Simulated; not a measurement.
Species: Pu I. Configuration: [Xe] 4f14 5d10 5f7 6s1 6p6 7s2 (not the ground configuration). Method: scalar-relativistic Kohn-Sham, BLYP, spin-polarised, spherical densities, finite nucleus; open shells are filled with parallel spins first (spin-orbit coupling, left out, can overturn this in heavy ions); Fermi nuclear charge, rms radius 5.8948 fm; computed with a radial shooting solver on a logarithmic mesh with Libxc functionals.

Radial electron density D(r) = 4 pi r^2 rho(r):

r (bohr),D(r) (e/bohr),spin D(r)
0.00102,25.30,0.00509
0.001404,37.53,0.00740
0.001934,54.08,0.0103
0.002685,75.52,0.0137
0.003697,99.10,0.0166
0.005091,121.1,0.0176
0.007068,135.1,0.0148
0.009733,134.8,0.00773
0.0134,124.2,0.000767
0.01861,121.3,0.00437
0.02562,145.2,0.0238
0.03557,180.7,0.0363
0.04899,177.9,0.0102
0.06746,148.8,0.0150
0.09365,165.2,0.199
0.129,173.5,0.548
0.1776,119.5,1.15
0.2465,123.6,1.44
0.3395,113.9,0.408
0.4676,55.14,0.399
0.6491,41.78,2.78
0.8939,28.83,5.73
1.231,15.04,6.23
1.709,8.322,3.41
2.353,3.352,1.06
3.241,1.218,0.255
4.499,0.5435,0.0334
6.195,0.1683,-0.00906
8.532,0.02287,-0.00346
11.84,0.0009821,-0.000255

D(r) has 4 maxima, at r = 0.00823, 0.0411, 0.115, 0.282 bohr, and minima at 0.0166, 0.0725, 0.202 bohr, inside which lie 1.83, 10.82, 30.12 electrons.

Timing: the calculation behind this needed 0.45 s (wall time) on one thread of Arm Neoverse N1. The host was shared with other jobs.
